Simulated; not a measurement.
Task: These are the eigenvalues of the occupied orbitals of an atom or ion with whole-number occupations (eV). Calculated with a radial shooting solver on a logarithmic mesh with Libxc functionals: scalar-relativistic Kohn-Sham, LDA (Slater exchange, VWN5 correlation), spin-polarised, spherical densities, finite nucleus; Fermi nuclear charge, rms radius of each element as measured or else 0.836 A^(1/3) + 0.57 fm.

| orbital | eigenvalue |
|---|---|
| 1s | -101108.7 |
| 2s | -20562.58 |
| 2p | -17851.24 |
| 3s | -6921.955 |
| 3p | -6149.699 |
| 3d | -5432.738 |
| 4s | -3261.345 |
| 4p | -2974.177 |

Which element is it, and in what charge state? The configuration may be excited. Open shells, if any, are filled with parallel spins first.

Result: Z = 86, radon, charge +50: Rn50+ in [Kr]. The list shows which subshells hold electrons but not how many an open one holds; the 1s level, -3715.7 hartree, gives Z - s = 86.2 by -(Z - s)^2/2, which with screening and relativity narrows Z to a few neighbours, and the depths of the outer levels then fix element, charge and occupations together.

Time and hardware: the run behind this took 0.17 s of wall time on one thread (processor not recorded).
